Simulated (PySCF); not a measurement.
Isomers of C8H15FO, mass 146.111 u with the commonest isotopes. Method: PBE0/pcSseg-1 in PySCF (dipole) on a GFN2-xTB geometry, gas phase. One conformer each, none proved a minimum here; rigid rotors.

Problem. Order these by rotational constant C, largest first.
A. `[CH3:1][CH:2]([CH3:3])[C@@H:4]([CH3:5])[C@@H:6]([CH3:7])[C:8](=[O:9])[F:10]` with C1–C2–C4–C5 63°, C2–C4–C6–C7 55°, C4–C6–C8–O9 124°
B. `[CH3:1][CH2:2][O:3][C@H:4]1[CH2:5][CH2:6][C@@H:7]([F:8])[CH2:9][CH2:10]1` with C1–C2–O3–C4 -178°, C2–O3–C4–C5 158°, O3–C4–C5–C6 66°, C4–C5–C6–C7 58°, C5–C6–C7–F8 -179°, C6–C7–C9–C10 59°
C. `[CH3:1][CH2:2][C@@:3]([CH3:4])([C:5](=[O:6])[F:7])[CH:8]([CH3:9])[CH3:10]` with C1–C2–C3–C4 -66°, C2–C3–C5–O6 -120°, C2–C3–C8–C9 -169°
D. `[CH3:1][CH2:2][C@@H:3]([CH3:4])[C:5]([CH3:6])([CH3:7])[C:8](=[O:9])[F:10]` with C1–C2–C3–C4 76°, C2–C3–C5–C6 172°, C3–C5–C8–O9 -129°
E. `[CH3:1][C@@H:2]([CH2:3][C:4]([CH3:5])([CH3:6])[CH3:7])[C:8](=[O:9])[F:10]` with C1–C2–C3–C4 -167°, C1–C2–C8–O9 103°
F. `[CH3:1][CH:2]([CH3:3])[O:4][C@@H:5]1[CH2:6][CH2:7][C@H:8]([F:9])[CH2:10]1` with C1–C2–O4–C5 168°, C2–O4–C5–C6 -145°, O4–C5–C6–C7 -156°, C5–C6–C7–C8 39°, C6–C7–C8–F9 89°, C7–C8–C10–C5 8°

Solution. C (944.2 MHz), D (875.2 MHz), E (799.6 MHz), A (736.8 MHz), B (707.5 MHz), F (616.4 MHz).

Problem. Order these by rotational constant A, smallest first.
A. `[CH3:1][CH:2]([CH3:3])[C@@H:4]([CH3:5])[C@@H:6]([CH3:7])[C:8](=[O:9])[F:10]` with C1–C2–C4–C5 63°, C2–C4–C6–C7 55°, C4–C6–C8–O9 124°
B. `[CH3:1][CH:2]([CH3:3])[O:4][C@@H:5]1[CH2:6][CH2:7][C@H:8]([F:9])[CH2:10]1` with C1–C2–O4–C5 168°, C2–O4–C5–C6 -145°, O4–C5–C6–C7 -156°, C5–C6–C7–C8 39°, C6–C7–C8–F9 89°, C7–C8–C10–C5 8°
C. `[CH3:1][CH2:2][C@@H:3]([CH3:4])[C:5]([CH3:6])([CH3:7])[C:8](=[O:9])[F:10]` with C1–C2–C3–C4 76°, C2–C3–C5–C6 172°, C3–C5–C8–O9 -129°
D. `[CH3:1][CH2:2][O:3][C@H:4]1[CH2:5][CH2:6][C@@H:7]([F:8])[CH2:9][CH2:10]1` with C1–C2–O3–C4 -178°, C2–O3–C4–C5 158°, O3–C4–C5–C6 66°, C4–C5–C6–C7 58°, C5–C6–C7–F8 -179°, C6–C7–C9–C10 59°
E. `[CH3:1][C@@H:2]([CH2:3][C:4]([CH3:5])([CH3:6])[CH3:7])[C:8](=[O:9])[F:10]` with C1–C2–C3–C4 -167°, C1–C2–C8–O9 103°
F. `[CH3:1][CH:2]([CH3:3])[CH2:4][C:5]([CH3:6])([CH3:7])[C:8](=[O:9])[F:10]` with C1–C2–C4–C5 -176°, C2–C4–C5–C6 174°, C4–C5–C8–O9 138°

Solution. C (1586 MHz), F (1771 MHz), E (1914 MHz), A (2173 MHz), D (2283 MHz), B (2758 MHz).

Problem. Order these by dipole moment, largest first.
A. `[CH3:1][CH2:2][O:3][C@H:4]1[CH2:5][CH2:6][C@@H:7]([F:8])[CH2:9][CH2:10]1` with C1–C2–O3–C4 -178°, C2–O3–C4–C5 158°, O3–C4–C5–C6 66°, C4–C5–C6–C7 58°, C5–C6–C7–F8 -179°, C6–C7–C9–C10 59°
B. `[CH3:1][CH:2]([CH3:3])[C@@H:4]([CH3:5])[C@@H:6]([CH3:7])[C:8](=[O:9])[F:10]` with C1–C2–C4–C5 63°, C2–C4–C6–C7 55°, C4–C6–C8–O9 124°
C. `[CH3:1][CH:2]([CH3:3])[O:4][C@@H:5]1[CH2:6][CH2:7][C@H:8]([F:9])[CH2:10]1` with C1–C2–O4–C5 168°, C2–O4–C5–C6 -145°, O4–C5–C6–C7 -156°, C5–C6–C7–C8 39°, C6–C7–C8–F9 89°, C7–C8–C10–C5 8°
D. `[CH3:1][CH2:2][C@@H:3]([CH3:4])[C:5]([CH3:6])([CH3:7])[C:8](=[O:9])[F:10]` with C1–C2–C3–C4 76°, C2–C3–C5–C6 172°, C3–C5–C8–O9 -129°

Solution. B (3.41 D), D (3.16 D), A (2.99 D), C (2.80 D).

```json
{"SMILES": "CC[C@@H](C)C(C)(C)C(=O)F", "point group": "C1", "Ia (u·Å²)": "318.56", "Ib (u·Å²)": "469.53", "Ic (u·Å²)": "577.44", "κ": "-0.43", "μa (D)": "2.00", "μb (D)": "2.42", "μc (D)": "0.38"}
{"SMILES": "CCO[C@H]1CC[C@@H](F)CC1", "point group": "C1", "Ia (u·Å²)": "221.35", "Ib (u·Å²)": "694.21", "Ic (u·Å²)": "714.28", "κ": "-0.97", "μa (D)": "1.99", "μb (D)": "1.50", "μc (D)": "1.64"}
{"SMILES": "CC(C)[C@@H](C)[C@@H](C)C(=O)F", "point group": "C1", "Ia (u·Å²)": "232.59", "Ib (u·Å²)": "646.09", "Ic (u·Å²)": "685.88", "κ": "-0.94", "μa (D)": "3.16", "μb (D)": "1.22", "μc (D)": "0.34"}
{"SMILES": "CC(C)CC(C)(C)C(=O)F", "point group": "C1", "Ia (u·Å²)": "285.44", "Ib (u·Å²)": "518.35", "Ic (u·Å²)": "588.97", "κ": "-0.74", "μa (D)": "1.67", "μb (D)": "2.62", "μc (D)": "0.31"}
{"SMILES": "CC[C@@](C)(C(=O)F)C(C)C", "point group": "C1", "Ia (u·Å²)": "324.01", "Ib (u·Å²)": "427.78", "Ic (u·Å²)": "535.22", "κ": "-0.23", "μa (D)": "1.91", "μb (D)": "2.51", "μc (D)": "0.26"}
{"SMILES": "CC(C)O[C@@H]1CC[C@H](F)C1", "point group": "C1", "Ia (u·Å²)": "183.25", "Ib (u·Å²)": "755.70", "Ic (u·Å²)": "819.92", "κ": "-0.95", "μa (D)": "1.06", "μb (D)": "0.10", "μc (D)": "2.59"}
{"SMILES": "C[C@@H](CC(C)(C)C)C(=O)F", "point group": "C1", "Ia (u·Å²)": "264.09", "Ib (u·Å²)": "573.70", "Ic (u·Å²)": "632.06", "κ": "-0.85", "μa (D)": "1.98", "μb (D)": "2.44", "μc (D)": "0.20"}
```

Run times: 7 timed runs behind this (PBE0/pcSseg-1 NMR shielding; inputs of 25 atoms) took 62 s to 3.5 min of wall time each (median 2.6 min), on one thread of Arm Neoverse V2 (where recorded). Some hosts were shared with other jobs, which can slow a run.
